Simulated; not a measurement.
The numbers below are computed, except where a source is named.
Pa47+, configuration [Kr] 4d8.

Code: a radial shooting solver on a logarithmic mesh with Libxc functionals. Model: scalar-relativistic Kohn-Sham, exchange-only LDA, spin-polarised, spherical densities, point nucleus; open shells are filled with parallel spins first (spin-orbit coupling, left out, can overturn this in heavy ions).

Energy parts (hartree):
part                   energy
total             -25703.1096
kinetic            30375.2732
electron-nucleus  -61293.9460
Hartree             5566.4530
exchange            -350.8898

Orbitals (lengths in bohr, moments of r in powers of bohr; <r^-3> diverges for s and p1/2):
orbital  occ.  eigenvalue (hartree)  <r^-3>  <1/r>
1s up       1             -4233.372       -  120.6
1s down     1             -4233.367       -  120.6
2s up       1             -854.9197       -  28.39
2s down     1             -854.8172       -  28.39
2p up       3             -726.3409   45350  23.81
2p down     3             -726.2508   45360  23.81
3s up       1             -274.8084       -  10.55
3s down     1             -274.7385       -  10.55
3p up       3             -238.8592   11180  9.270
3p down     3             -238.7843   11180  9.272
3d up       5             -207.7898    1254  8.607
3d down     5             -207.6947    1254  8.607
4s up       1             -121.2201       -  4.968
4s down     1             -120.9963       -  4.967
4p up       3             -108.3158    3584  4.471
4p down     3             -108.0963    3580  4.469
4d up       5             -96.08493   392.6  4.152
4d down     3             -95.86401   392.4  4.150

The highest occupied level is 4d down at -2608.6 eV. Spin moment in Bohr magnetons: 2. Summed over all electrons, <r^2> = 2.310 bohr^2, which gives a Langevin (diamagnetic) susceptibility term of -1.83 x 10^-6 cm^3/mol.

Timing: the run behind this needed 0.2 s of wall time on one thread (processor not recorded).
